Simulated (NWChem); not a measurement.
System: C₃H₄F₂O; SMILES [C@H]1(C(O)[C@H]1F)F

The following NWChem deck was run.

```
start job
memory heap 200 mb stack 700 mb global 900 mb
geometry units angstroms noautosym nocenter noautoz
  O      1.416293    -1.250035     0.193717
  C      0.758823    -0.201034    -0.434146
  C     -0.759726    -0.226459    -0.431054
  F     -1.414093    -1.235883     0.207113
  C     -0.035954     0.790999     0.396025
  F     -0.081030     2.112659     0.045278
  H      2.232306    -0.888531     0.587131
  H      1.203538     0.200282    -1.369652
  H     -1.267499     0.116691    -1.350513
  H     -0.033821     0.608296     1.486529
end
basis spherical
  * library def2-svp
end
dft
  xc pbe0
  iterations 150
end
cosmo
  dielec 4.8
end
task dft energy
```

Parts of the log:

```
             Northwest Computational Chemistry Package (NWChem) 7.3.0
             --------------------------------------------------------

                             Geometry "geometry" -> ""
                             -------------------------

 Output coordinates in angstroms (scale by  1.889725989 to convert to a.u.)

  No.       Tag          Charge          X              Y              Z
 ---- ---------------- ---------- -------------- -------------- --------------
    1 O                    8.0000     1.41629300    -1.25003500     0.19371700
    2 C                    6.0000     0.75882300    -0.20103400    -0.43414600
    3 C                    6.0000    -0.75972600    -0.22645900    -0.43105400
    4 F                    9.0000    -1.41409300    -1.23588300     0.20711300
    5 C                    6.0000    -0.03595400     0.79099900     0.39602500
    6 F                    9.0000    -0.08103000     2.11265900     0.04527800
    7 H                    1.0000     2.23230600    -0.88853100     0.58713100
    8 H                    1.0000     1.20353800     0.20028200    -1.36965200
    9 H                    1.0000    -1.26749900     0.11669100    -1.35051300
   10 H                    1.0000    -0.03382100     0.60829600     1.48652900

 Effective nuclear repulsion energy (a.u.)     244.9871473980

                                 NWChem DFT Module
                                 -----------------

 Summary of "ao basis" -> "ao basis" (spherical)
 ------------------------------------------------------------------------------
       Tag                 Description            Shells   Functions and Types
 ---------------- ------------------------------  ------  ---------------------
 O                          def2-svp                 6       14   3s2p1d
 C                          def2-svp                 6       14   3s2p1d
 F                          def2-svp                 6       14   3s2p1d
 H                          def2-svp                 3        5   2s1p

 in cosmo_initialize ...

 solvent parameters
 solvname_short: unkn
 solvname_long:  unknown
 dielec:        4.8000

          ---------------
          -cosmo- solvent
          ---------------
 Cosmo: York-Karplus, doi: 10.1021/jp992097l
 dielectric constant -eps-     =   4.80
 screen = (eps-1)/(eps    )    =   0.79167
 surface charge correction     = lagrangian

   van der Waals surface
 --------------------------

 ---------- ATOMIC COORDINATES (A.U.) ------------ VDWR(ANG.) --
     1    2.67640569   -2.36222363    0.36607205     1.720
     2    1.43396754   -0.37989917   -0.82041698     2.000
     3   -1.43567397   -0.42794546   -0.81457395     2.000
     4   -2.67224829   -2.33548022    0.39138682     1.720
     5   -0.06794321    1.49477137    0.74837873     2.000
     6   -0.15312450    3.99234662    0.08556301     1.720
     7    4.21844666   -1.67908012    1.10951671     1.300
     8    2.27435704    0.37847810   -2.58826698     1.300
     9   -2.39522580    0.22051402   -2.55209951     1.300
    10   -0.06391242    1.14951276    2.80913248     1.300
 number of segments per atom =         32
 number of   points per atom =         32
 atom (   nspa,  nppa )
 ----------------------
    1 (     16,     0 )       0
    2 (     11,     0 )       0
    3 (     11,     0 )       0
    4 (     19,     0 )       0
    5 (     14,     0 )       0
    6 (     22,     0 )       0
    7 (     18,     0 )       0
    8 (     13,     0 )       0
    9 (     14,     0 )       0
   10 (     16,     0 )       0
 number of -cosmo- surface points =      154
 molecular surface =    115.583 angstrom**2
 molecular volume  =     97.200 angstrom**3
 G(cav/disp)       =      1.438 kcal/mol
 -lineq- algorithm             =   0
 -bem- low  level              =   2
 -bem- from -octahedral-
 gaussian surface charge width =   4.50000
 degree of switching           =   1.00000
 switching function tolerance  =   0.00010
 atomic radii =
 --------------
    1  8.000  1.720
    2  6.000  2.000
    3  6.000  2.000
    4  9.000  1.720
    5  6.000  2.000
    6  9.000  1.720
    7  1.000  1.300
    8  1.000  1.300
    9  1.000  1.300
   10  1.000  1.300
 ...... end of -cosmo- initialization ......

            General Information
            -------------------
          SCF calculation type: DFT
          Wavefunction type:  closed shell.
          No. of atoms     :    10
          No. of electrons :    48
           Alpha electrons :    24
            Beta electrons :    24
          Charge           :     0
          Spin multiplicity:     1
          Use of symmetry is: off; symmetry adaption is: off
          Maximum number of iterations: 150
          AO basis - number of functions:   104
                     number of shells:    48
          Convergence on energy requested:  1.00D-06
          Convergence on density requested:  1.00D-05
          Convergence on gradient requested:  5.00D-04

              XC Information
              --------------
                         PBE0 Method XC Functional
                     Hartree-Fock (Exact) Exchange  0.250
          PerdewBurkeErnzerhof Exchange Functional  0.750
            Perdew 1991 LDA Correlation Functional  1.000 local
           PerdewBurkeErnz. Correlation Functional  1.000 non-local

             Grid Information
             ----------------
          Grid used for XC integration:  medium
          Radial quadrature: Mura-Knowles
          Angular quadrature: Lebedev.
          Tag              B.-S. Rad. Rad. Pts. Rad. Cut. Ang. Pts.
          ---              ---------- --------- --------- ---------
          O                   0.60       49          10.0       434
          C                   0.70       49          10.0       434
          F                   0.50       49          10.0       434
          H                   0.35       45          11.0       434
          Grid pruning is: on
          Number of quadrature shells:   474
          Spatial weights used:  Erf1

      Superposition of Atomic Density Guess
      -------------------------------------

 Sum of atomic energies:        -388.14772422

      Non-variational initial energy
      ------------------------------

 Total energy =    -390.901298
 1-e energy   =   -1021.711974
 2-e energy   =     385.823528
 HOMO         =      -0.281652
 LUMO         =       0.063396

   convergence    iter        energy       DeltaE   RMS-Dens  Diis-err
 ---------------- ----- ----------------- --------- --------- ---------
     COSMO gas phase
 d= 0,ls=0.0,diis     1   -390.7507383028 -6.36D+02  1.78D-02  1.03D+00
 d= 0,ls=0.0,diis     2   -390.7095047436  4.12D-02  9.72D-03  1.71D+00
 d= 0,ls=0.0,diis     3   -390.8652291712 -1.56D-01  1.11D-03  3.30D-02
 d= 0,ls=0.0,diis     4   -390.8678211640 -2.59D-03  3.15D-04  1.54D-03
 d= 0,ls=0.0,diis     5   -390.8679496972 -1.29D-04  1.04D-04  1.50D-04
  Resetting Diis
 d= 0,ls=0.0,diis     6   -390.8679653704 -1.57D-05  2.12D-05  5.96D-06
 d= 0,ls=0.0,diis     7   -390.8679658012 -4.31D-07  1.60D-05  1.33D-06
 d= 0,ls=0.0,diis     8   -390.8679657296  7.16D-08  8.89D-06  2.19D-06

   convergence    iter        energy       DeltaE   RMS-Dens  Diis-err
 ---------------- ----- ----------------- --------- --------- ---------
     COSMO solvation phase
 d= 0,ls=0.0,diis     1   -390.8765349366 -8.57D-03  1.61D-03  3.52D-03
 d= 0,ls=0.0,diis     2   -390.8772352967 -7.00D-04  3.83D-04  1.64D-03
 d= 0,ls=0.0,diis     3   -390.8773523255 -1.17D-04  1.24D-04  3.51D-04
 d= 0,ls=0.0,diis     4   -390.8773818185 -2.95D-05  3.65D-05  2.17D-05
 d= 0,ls=0.0,diis     5   -390.8773839163 -2.10D-06  8.82D-06  1.28D-06
 d= 0,ls=0.0,diis     6   -390.8773840597 -1.43D-07  2.75D-06  7.88D-08

         Total DFT energy =     -390.877384059702
      One electron energy =    -1025.118542557829
           Coulomb energy =      436.072366573010
    Exchange-Corr. energy =      -46.862300861758
 Nuclear repulsion energy =      244.987147398040

             COSMO energy =        0.043945388835

 Numeric. integr. density =       47.999993012773

                                   COSMO solvation results
                                   -----------------------

                 gas phase energy =      -390.867965729573
                 sol phase energy =      -390.877384059702
 (electrostatic) solvation energy =         0.009418330129 (    5.91 kcal/mol)

                       DFT Final Molecular Orbital Analysis
                       ------------------------------------

 Vector   22  Occ=2.000000D+00  E=-3.512886D-01
              MO Center=  6.9D-01, -5.7D-01,  8.7D-02, r^2= 2.8D+00
   Bfn.  Coefficient  Atom+Function         Bfn.  Coefficient  Atom+Function
  ----- ------------  ---------------      ----- ------------  ---------------
     6      0.409910   1 O  pz                9      0.298014   1 O  pz
    17      0.295338   2 C  s                 4     -0.253977   1 O  px
    31     -0.206087   3 C  s                74      0.203510   6 F  px
     7     -0.171660   1 O  px               60      0.163258   5 C  px
    34     -0.149402   3 C  pz               48     -0.148744   4 F  pz

 Vector   23  Occ=2.000000D+00  E=-3.027977D-01
              MO Center= -3.7D-02, -1.9D-01, -1.6D-01, r^2= 2.5D+00
   Bfn.  Coefficient  Atom+Function         Bfn.  Coefficient  Atom+Function
  ----- ------------  ---------------      ----- ------------  ---------------
    32     -0.256760   3 C  px               18      0.250276   2 C  px
    19      0.238667   2 C  py               33      0.227138   3 C  py
    59      0.221691   5 C  s                46     -0.218503   4 F  px
    62     -0.182047   5 C  pz               49      0.169952   4 F  px
    21      0.165703   2 C  px               76     -0.159015   6 F  pz

 Vector   24  Occ=2.000000D+00  E=-2.790191D-01
              MO Center=  4.4D-01, -6.4D-02, -9.6D-03, r^2= 2.9D+00
   Bfn.  Coefficient  Atom+Function         Bfn.  Coefficient  Atom+Function
  ----- ------------  ---------------      ----- ------------  ---------------
    60      0.367363   5 C  px                6     -0.308989   1 O  pz
     9     -0.237957   1 O  pz               74      0.236389   6 F  px
    20      0.199713   2 C  pz               77     -0.182504   6 F  px
    31     -0.176936   3 C  s                90     -0.176227   8 H  s
    17      0.170099   2 C  s                34     -0.168867   3 C  pz

 Vector   25  Occ=0.000000D+00  E= 4.943154D-02
              MO Center=  2.9D-01, -1.3D-02, -1.7D-01, r^2= 4.5D+00
   Bfn.  Coefficient  Atom+Function         Bfn.  Coefficient  Atom+Function
  ----- ------------  ---------------      ----- ------------  ---------------
    91      0.630759   8 H  s                96      0.567325   9 H  s
     3     -0.531561   1 O  s                59      0.524186   5 C  s
   101     -0.514425  10 H  s                86      0.442733   7 H  s
    17     -0.419337   2 C  s                64     -0.402558   5 C  py
    36     -0.375391   3 C  py               22     -0.361649   2 C  py

 Vector   26  Occ=0.000000D+00  E= 8.767150D-02
              MO Center=  1.6D+00, -3.9D-01,  6.0D-01, r^2= 4.9D+00
   Bfn.  Coefficient  Atom+Function         Bfn.  Coefficient  Atom+Function
  ----- ------------  ---------------      ----- ------------  ---------------
    86      1.105678   7 H  s                31      0.821775   3 C  s
   101      0.790063  10 H  s                 3     -0.669153   1 O  s
    59     -0.663649   5 C  s                96     -0.571906   9 H  s
    64      0.394554   5 C  py               65     -0.315472   5 C  pz
     7     -0.305175   1 O  px               36      0.262138   3 C  py

 Vector   27  Occ=0.000000D+00  E= 1.095543D-01
              MO Center= -2.3D-02,  2.4D-01, -1.1D+00, r^2= 4.7D+00
   Bfn.  Coefficient  Atom+Function         Bfn.  Coefficient  Atom+Function
  ----- ------------  ---------------      ----- ------------  ---------------
    91     -1.231636   8 H  s                17      1.200624   2 C  s
    96     -1.163399   9 H  s                31      0.992605   3 C  s
   101     -0.693791  10 H  s                21      0.425508   2 C  px
    65      0.398912   5 C  pz               35     -0.385260   3 C  px
    37     -0.347523   3 C  pz               59      0.342392   5 C  s

     Multipole analysis of the density
     ---------------------------------

     L   x y z        total         alpha         beta         nuclear
     -   - - -        -----         -----         ----         -------
     0   0 0 0     -0.000000    -24.000000    -24.000000     48.000000

     1   1 0 0      0.776231      0.588786      0.588786     -0.401342
     1   0 1 0      0.400281      0.097643      0.097643      0.204994
     1   0 0 1     -0.106692     -0.393213     -0.393213      0.679734

     2   2 0 0    -21.473642    -98.349730    -98.349730    175.225819
     2   1 1 0     -0.527651      3.199573      3.199573     -6.926797
     2   1 0 1      1.844628     -0.421332     -0.421332      2.687292
     2   0 2 0    -31.155601   -144.019737   -144.019737    256.883873
     2   0 1 1      0.110209      0.841569      0.841569     -1.572929
     2   0 0 2    -21.915627    -29.073471    -29.073471     36.231315
```

Level: PBE0/def2-SVP, COSMO on the gas-phase geometry. Geometry: optimised at PBE-D3(BJ)/def2-SVP. COSMO prints the solvation energy as gas minus solution, so a positive value is a stabilisation.
